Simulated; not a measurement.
The numbers below are computed, except where a source is named.
These are the eigenvalues of the occupied orbitals of an atom or ion with whole-number occupations (hartree). Code: a radial shooting solver on a logarithmic mesh with Libxc functionals. Model: Dirac Kohn-Sham, LB94 model potential, spin-unpolarised, spherical densities, finite nucleus; Fermi nuclear charge, rms radius of each element as measured or else 0.836 A^(1/3) + 0.57 fm.

orbital  eigenvalue
1s1/2     -5172.359
2s1/2     -1045.950
2p1/2     -1015.639
2p3/2     -810.0638
3s1/2     -316.0786
3p1/2     -301.8006
3p3/2     -253.2313
3d3/2     -230.5386
3d5/2     -221.0966
4s1/2     -125.7937
4p1/2     -119.1571
4p3/2     -105.2237
4d3/2     -94.66818
4d5/2     -92.07838
4f5/2     -78.56557
4f7/2     -77.79706

Which element is it, and in what charge state? The configuration may be excited. Open shells, if any, fill j = l - 1/2 first.

Answer. Z = 99, einsteinium, charge +43: Es43+ in [Kr] 4d10 4f10. The list shows which subshells hold electrons but not how many an open one holds; the 1s level, -5172.4 hartree, gives Z - s = 101.7 by -(Z - s)^2/2, which with screening and relativity narrows Z to a few neighbours, and the depths of the outer levels then fix element, charge and occupations together.

Time and hardware: the calculation behind this took 0.15 s on one thread (processor not recorded).
